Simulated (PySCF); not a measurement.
Someone meant to run TPSS/def2-SV(P) in PySCF on IPb (SMILES [I][Pb]), doublet, geometry from GFN2-xTB (such geometries of metal compounds can be far from the true shape) (the spin is typed, not shown lowest) (core potentials on I, Pb).

Here is a job for PySCF.
```python
from pyscf import gto, scf, dft

mol = gto.M(
    atom='''
Pb   -0.000000   -0.000000   -1.094024
I     0.000000    0.000000    1.692641
''',
    basis='def2-sv(p)',
    ecp={'I': 'def2-sv(p)', 'Pb': 'def2-sv(p)'},
    charge=0,
    spin=1,
    verbose=5,
)

mf = dft.UKS(mol)
mf.xc = 'tppss'
mf.kernel()
```

It wrote (shortened):

```
                                15.616239482      -0.0050768108881
                                4.5266002139      0.29151065356
                                2.0529808766      0.51145783605
                                0.87640281623     0.31232025297
[INPUT] 2    0    [1    /1   ]  0.309                1

nuclear repulsion = 104.442933042185
number of shells = 20
number of NR pGTOs = 122
number of NR cGTOs = 52
basis = def2-sv(p)
ecp = {'I': 'def2-sv(p)', 'Pb': 'def2-sv(p)'}

******** <class 'pyscf.dft.uks.UKS'> ********
method = UKS
initial guess = minao
damping factor = 0
level_shift factor = 0
DIIS = <class 'pyscf.scf.diis.CDIIS'>
diis_start_cycle = 1
diis_space = 8
diis_damp = 0
SCF conv_tol = 1e-09
SCF conv_tol_grad = None
SCF max_cycles = 50
direct_scf = True
direct_scf_tol = 1e-13
number electrons alpha = 24  beta = 23
XC library pyscf.dft.libxc version 7.1.2
    S. Lehtola, C. Steigemann, M. J. T. Oliveira, and M. A. L. Marques,  SoftwareX 7, 1–5 (2018)
XC functionals = tppss
Traceback (most recent call last):
  File "input.py", line 17, in <module>
  File "<string>", line 2, in kernel
  File "site-packages/pyscf/scf/hf.py", line 2089, in scf
  File "site-packages/pyscf/dft/uks.py", line 184, in dump_flags
  File "site-packages/pyscf/dft/rks.py", line 367, in dump_flags
  File "site-packages/pyscf/dft/libxc.py", line 301, in xc_reference
  File "site-packages/pyscf/dft/libxc.py", line 1435, in _get_xc
  File "site-packages/pyscf/dft/libxc.py", line 1426, in _get_system_xc
  File "site-packages/pyscf/dft/libxc.py", line 1279, in __init__
  File "site-packages/pyscf/dft/libxc.py", line 686, in parse_xc
  File "site-packages/pyscf/dft/libxc.py", line 637, in parse_token
KeyError: "LibXCFunctional: name 'TPPSS' not found."
```

**Question.** What went wrong, and how is it mended?

**Answer.** The functional is misspelt as tppss. The program stops before any SCF cycle: `KeyError: "LibXCFunctional: name 'TPPSS' not found."`. Mend: type tpss.
```diff
 mf = dft.UKS(mol)
-mf.xc = 'tppss'
+mf.xc = 'tpss'
 mf.kernel()
```
The mended run converges to -490.44375 Eh.
